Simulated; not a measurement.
Computed order of ionisation of meitnerium. At each step one electron was removed from each of the four highest sub-shells of the ion before, moves of one valence electron (up to charge 6) and the configuration listed by NIST were tried, and the lowest configuration was kept. Code: a radial shooting solver on a logarithmic mesh with Libxc functionals. Model: Dirac Kohn-Sham, PBE, spin-unpolarised, spherical densities, finite nucleus; Fermi nuclear charge, rms radius of each element as measured or else 0.836 A^(1/3) + 0.57 fm. Sub-shells are occupied by j as written (lower j first in brackets).

species	lowest configuration found	NIST configuration	margin to the next tried (eV)	IE (eV)	NIST IE (eV)	kind
Mt	[Rn] 5f14 6d(3/2: 4, 5/2: 3) 7s2	-	2.892	9.305	-	
Mt+	[Rn] 5f14 6d(3/2: 4, 5/2: 2) 7s2	-	2.402	19.038	-	
Mt2+	[Rn] 5f14 6d(3/2: 4, 5/2: 1) 7s2	-	1.284	29.799	-	
Mt3+	[Rn] 5f14 6d(3/2: 4, 5/2: 1) 7s1	-	0.030	38.965	-	
Mt4+	[Rn] 5f14 6d(3/2: 4, 5/2: 1)	same	1.041	50.668	50	theory
Mt5+	[Rn] 5f14 6d(3/2: 4, 5/2: 0)	-	3.170	66.870	-	
Mt6+	[Rn] 5f14 6d(3/2: 3, 5/2: 0)	-	7.919	80.772	-	
Mt7+	[Rn] 5f14 6d(3/2: 2, 5/2: 0)	same	41.899	95.213	94	theory
Mt8+	[Rn] 5f14 6d(3/2: 1, 5/2: 0)	same	42.969	110.14	109	theory
Mt9+	[Rn] 5f14	same	44.039	170.63	187	theory
Mt10+	[Hg] 5f14 6p(1/2: 2, 3/2: 3)	[Rn] 5f(5/2: 6, 7/2: 7) lies 13.240 eV higher	13.240	188.76	202	theory
Mt11+	[Hg] 5f14 6p(1/2: 2, 3/2: 2)	differs (not computed)	15.567	207.22	236	theory
Mt12+	[Hg] 5f14 6p(1/2: 2, 3/2: 1)	differs (not computed)	18.012	225.97	257	theory
Mt13+	[Hg] 5f14 6p(1/2: 2, 3/2: 0)	differs (not computed)	20.572	268.26	289	theory

Reference values: NIST Atomic Spectra Database (exp. = measured, semi-emp. = semi-empirical, theory = theoretical value adopted there). Spin polarisation and multiplet splitting are left out, so open shells lie too high by an amount that depends on their filling.

Beside tabulated values, note that spin-unpolarised runs miss the spin-polarisation part of the exchange energy of open shells.

Timing: 15 timed runs behind this took 0.2 to 5.4 s of wall time each (median 0.24 s), on one thread (processor not recorded).
